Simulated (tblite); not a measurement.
CH₉AsN₂Si₃.
Cartesian coordinates in Å at the GFN2-xTB level; atoms count from 1:
```xyz
16
CH9AsN2Si3 angstrom
N     -1.8256   -2.5246   -0.1747
C     -2.2556   -1.4690   -0.0526
Si    -2.8836    0.2780    0.1568
N     -1.4854    1.2632   -0.0229
Si     0.1765    0.8975   -0.4563
As     0.9116   -0.9851    0.6694
Si     3.1735   -0.5124    0.4372
H     -3.4321    0.3897    1.5122
H     -3.8755    0.5025   -0.8998
H     -1.6891    2.2495   -0.0346
H      0.2398    0.8374   -1.9310
H      0.8737    2.1383   -0.0673
H      0.9167   -1.8329   -0.5674
H      3.5650    0.0396   -0.8695
H      3.6067    0.4642    1.4462
H      3.9757   -1.7270    0.6453
```

Method: GFN2-xTB as coded in tblite; computed harmonic values from a numerical Hessian at the method's own geometry, unscaled. The method is semi-empirical: single wavenumbers can be off by several per cent or more. Modes of hydrogen on arsenic and silicon can be 10 to 20 % off. One conformer, not necessarily the lowest. The optimisation stopped once no atom felt more than 0.01 eV/Å.

Lowest wavenumbers of the output (negative numbers stand for imaginary wavenumbers):
```
mode    cm-1
  1     -32.4
  2      35.9
  3      44.6
  4      73.0
  5      81.4
  6      91.7
  7     110.1
  8     236.5
```

Q: Is this structure a minimum?

A: Not by this Hessian. 1 mode is imaginary beyond 20i (32i cm⁻¹), so at this level the point lies at or near a first-order saddle. The curvature is small, so loose convergence or finite differences may be the whole cause.

Q: Which atoms move in the imaginary mode?

A: 32i: Si3 (SiH2 silicon) 32 %, N4 (nitrogen bridging silicon atoms) 16 %, N1 (cyano nitrogen) 16 %. These are shares of the mass-weighted motion.

Q: What is the remedy?

A: Step along that mode in both directions, optimise again with tighter thresholds and repeat the frequencies. The zero-point energy of this point (55.1 kcal/mol) counts the 41 real modes alone, and thermal corrections from it aren't those of a minimum.

The GFN2-xTB harmonic vibrations run behind this (16 atoms in its input) took 1.3 s of wall time on one thread of Arm Neoverse N1, with a peak memory of 0.18 GiB. The host was shared, so the time is rough.
